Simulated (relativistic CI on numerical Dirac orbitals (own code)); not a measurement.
# Og⁸⁶⁺: sensitivity of the levels to the model

Base calculation: Dirac-Coulomb-Breit CI, orbitals from a KLI potential per configuration, model QED (radiative potential, 1s self-energy scaled to tabulated hydrogen-like ionisation energies up to Z = 110 and extrapolated), unscaled Slater integrals.

CI space (outside the closed core [Ar] 3d10): 4s2.4p2, 4s2.4p.4d, 4s.4p3, 4s2.4d2, 4s2.4p.4f, 4p4, 4s.4p2.4d, 4s2.4f2, 4s.4p2.4f, 4s2.4d.4f, 4p2.4d2, 4s.4p.4d2, 4p2.4f2, 4p3.4d, 4s.4p.4d.4f, 4s2.4p.5s. Levels of other configurations are missing.

Variants: (1) P86 correlation estimate; (2) QED terms removed. Shifts of the energy above 4s2.4p2 3P_0, in eV, for the lowest level and the first level of each name with at least 55 % of one term (blank where a level changes its place among those of its configuration and J or its character, or is not in the variant):

| Level | Base | Δ(1) | Δ(2) |
| --- | --- | --- | --- |
| 4s2.4p2 3P_0 | 0.00 | 0.00 | 0.00 |
| 4s2.4p2 3P_1 | 1310.59 | 0.00 | +0.42 |
| 4s2.4p2 1D_2 | 1317.53 | 0.00 | +0.43 |
| 4s2.4p.4d 3F°_2 | 1628.67 | +0.21 | +3.11 |
| 4s2.4p.4f 3G_3 | 2199.83 | -0.19 | +3.38 |
| 4s2.4p2 3P_2 | 2635.73 | 0.00 | +0.90 |
| 4s2.4p2 1S_0 | 2653.17 | 0.00 | +0.91 |
| 4s.4p3 3D°_3 | 2851.13 | +0.06 | +7.67 |
| 4s.4p3 3P°_0 | 2860.09 | +0.06 | +7.54 |
| 4s.4p3 1D°_2 | 2878.20 | +0.07 | +7.46 |
| 4s2.4p.4d 3P°_0 | 2976.23 | +0.20 | +3.75 |
| 4p4 3P_2 | 3100.30 | +0.09 | +14.00 |
| 4p4 1S_0 | 3116.75 | +0.10 | +13.84 |
| 4s.4p2.4d 5D_0 | 3145.92 | +0.25 | +10.76 |

At this charge energies of transitions that change n are usually good to better than 1 %, and those within a shell (Δn = 0) to a few per cent.

Ionisation energy from the two ground configurations alone: base 9004.84 eV; QED terms removed 9007.75 eV.

LS names give the leading component of a level, which can be under half, so a name can repeat, a term be missing and a line seem to break the LS rules.

Cost: 3 timed runs behind this needed 1 to 1.6 s of wall time each, on one thread (processor not recorded).
